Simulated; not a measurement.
Values are calculated unless marked as measured or tabulated.
Task: The mean radii <r> (bohr) of the occupied orbitals of an atom or ion are listed with their occupations. Code: a radial shooting solver on a logarithmic mesh with Libxc functionals. Model: scalar-relativistic Kohn-Sham, PBE, spin-polarised, spherical densities, finite nucleus; Fermi nuclear charge, rms radius of each element as measured or else 0.836 A^(1/3) + 0.57 fm.

| orbital | occ. | <r> |
|---|---|---|
| 1s up | 1 | 0.01529 |
| 1s down | 1 | 0.01529 |
| 2s up | 1 | 0.06431 |
| 2s down | 1 | 0.06431 |
| 2p up | 3 | 0.05883 |
| 2p down | 3 | 0.05882 |
| 3s up | 1 | 0.1659 |
| 3s down | 1 | 0.1659 |
| 3p up | 3 | 0.1685 |
| 3p down | 3 | 0.1685 |
| 3d up | 5 | 0.1528 |
| 3d down | 5 | 0.1528 |
| 4s up | 1 | 0.3630 |
| 4s down | 1 | 0.3631 |
| 4p up | 3 | 0.3880 |
| 4p down | 3 | 0.3880 |
| 4d up | 5 | 0.4056 |
| 4d down | 5 | 0.4054 |
| 4f up | 7 | 0.4154 |
| 4f down | 7 | 0.4144 |
| 5s up | 1 | 0.7750 |
| 5s down | 1 | 0.7721 |
| 5p up | 3 | 0.8636 |
| 5p down | 3 | 0.8614 |
| 5d up | 5 | 1.006 |
| 5d down | 1 | 1.008 |

Name the element and its charge. Open shells, if any, are filled with parallel spins first.

Result: Z = 85, astatine, charge +11: At11+ in [Xe] 4f14 5d6. The 1s radius gives Z: for a bare nucleus <r> = (2 gamma + 1)/(2Z) with gamma = sqrt(1 - (Z/c)^2), 0.01511 bohr for Z = 85, and screening makes it slightly larger (0.01529 here). The occupations add up to 74, and the charge is Z minus that.

Cost: the calculation behind this needed 0.35 s (wall time) on one thread (processor not recorded).
